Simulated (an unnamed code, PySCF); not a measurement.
Stretching the Al1–H2 bond in AlH5O (SMILES O.[AlH3]) (multiplicity 1 held, fragments rigid). Energies count from the point at 1.590 Å.
Geometry at that point (charge 0, multiplicity 1):
```csv
atom,x (Å),y (Å),z (Å)
Al,-0.6979,0.3557,-0.1088
H,-0.9357,0.8594,1.3803
H,-0.1970,1.4363,-1.1709
H,-1.5082,-0.8913,-0.6710
O,1.0645,-0.6119,0.2251
H,1.7612,-0.0706,0.6184
H,1.4368,-1.0625,-0.5438
```

Restricted levels (R-, RO-) in cc, def2 and unpolarised 6-31G sets keep to the state of the molecule at rest.

Cores are frozen in the correlated methods. Rows in 6-31G* carry no dispersion term and start afresh at each structure (6-31G* with six Cartesian d functions). MP2/6-31G* freezes PySCF's default core.

Run with the unnamed code (Gaussian basis) for Hartree–Fock, density functionals and correlated methods; PySCF for 6-31G* rows. Each number belongs to the level named beside it.

Question: One of these levels gives 650.8 kJ/mol for the energy at R = 5.087 Å. Which?
A) R-MP2/6-31G*
B) R-HF/6-31G*
C) R-CCSD/cc-pV(T+d)Z

Answer: B, R-HF/6-31G*. The others give 492.3 (R-MP2/6-31G*), 409.0 (R-CCSD/cc-pV(T+d)Z). With the bond this far broken, restricted coupled cluster ends too high, as do R-HF and R-MP2 here: this is a failure of these methods on a closed-shell reference, and none of the three values is the bond's true energy.

Doubts at one or more of the structures used: a restricted determinant that unrestricted orbitals would lower (R-HF/6-31G*, R-MP2/6-31G*, R-CCSD/cc-pV(T+d)Z); other coupled-cluster roots lie near (R-CCSD/cc-pV(T+d)Z); T1 above 0.05 (R-CCSD/cc-pV(T+d)Z).

The unnamed code is an electronic-structure program.
